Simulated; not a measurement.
Effect of the nuclear size on neutral berkelium, [Rn] 5f9 7s2. Calculated with a radial shooting solver on a logarithmic mesh with Libxc functionals: Dirac Kohn-Sham, PBE, spin-unpolarised, spherical densities, finite nucleus; open shells are shared between the two j in proportion to 2j + 1; Fermi nuclear charge, rms radius 5.82 fm. The rms radius is varied about that value; shifts are against it.

rms radius (fm)  total energy shift (eV)  density at nucleus (e/bohr^3)  1s1/2 shift (meV)  2s1/2 shift (meV)  6s1/2 shift (meV)  6p1/2 shift (meV)  7s1/2 shift (meV)  5f7/2 shift (meV)  7p1/2 (empty) shift (meV)
5.2047                              -117                      1.015e+07             -44500              -7930              -25.6              0.277              -1.15               3.69                      0.804
5.4722                             -66.3                       9.83e+06             -25200              -4490              -14.5              0.156             -0.651               2.09                      0.456
5.8153                                 0                      9.453e+06              0.000              0.000              0.000              0.000              0.000              0.000                      0.000
6.2689                              89.8                      9.007e+06              34200               6090               19.6             -0.205              0.881              -2.83                     -0.617
7.2459                               291                      8.203e+06             111000              19700               63.5             -0.642               2.85              -9.18                      -2.00

Slopes of the eigenvalues against <r^2> in GHz/fm^2, as finite differences over the two radii next to the reference (eigenvalue slopes, not the field-shift constants of lines): 1s1/2 1540000, 2s1/2 273000, 6s1/2 882, 6p1/2 -9.33, 7s1/2 39.6, 5f7/2 -127, 7p1/2 (empty) -27.7.

Time and hardware: 5 timed runs behind this needed 0.18 to 0.19 s of wall time each (median 0.19 s), on one thread (processor not recorded).
